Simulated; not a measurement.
BI3, singlet, at a GFN2-xTB geometry (core potentials on I), with bond 4-1 at 1.5 times its length.

Input for the program:
Input:
```yaml
crystal:
  periodic: [false, false, false]
  atoms:
    - {symbol: B, position_ang: [-0.00000000, -0.00000000, -0.00000000]}
    - {symbol: I, position_ang: [1.99149933, -0.34837003, -0.59670522]}
    - {symbol: I, position_ang: [-0.73946532, -0.87800252, 1.76799066]}
    - {symbol: I, position_ang: [-1.87805100, 1.83955883, -1.75692816]}
basis:
  gaussian:
    orbitals: def2-SVP
hamiltonian:
  xc: pbe0
scf: {lower_state_search: standard}
magnetization: {spin_polarized: true}
```

**Question.** Estimate the number of basis functions that the program with PBE0/def2-SVP returns for this input.

**Answer.** 92

**Question.** Estimate the total energy that PBE0/def2-SVP returns for this input.

**Answer.** -917.9263 Eh
